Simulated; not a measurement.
System: SOF2, net charge 0, triplet state. SMILES of the parent species: FS(F)=O
Geometry: optimised at B3LYP-D3(BJ)/def2-TZVP.

Parts of the frozen-core correlation energy in aug-cc-pV(D+d)Z (hartree). Frozen orbitals: 8; correlated occupied orbitals by spin: 14 and 12; virtual: 79 and 81.

```json
[
 {"term": "reference (HF)", "value": "-671.15458"},
 {"term": "MP2 opposite-spin", "value": "-0.53558"},
 {"term": "MP2 same-spin", "value": "…"},
 {"term": "CCSD correlation", "value": "-0.76089"},
 {"term": "(T)", "value": "-0.02778"},
 {"term": "T1 diagnostic", "value": "0.024"},
 {"term": "largest doubles amplitude", "value": "…"},
 {"term": "<S^2> of the reference", "value": "…"}
]
```

Q: Fill in the missing entries.

A: 
- MP2 same-spin, value: -0.21317
- largest doubles amplitude, value: 0.030
- <S^2> of the reference, value: 2.069
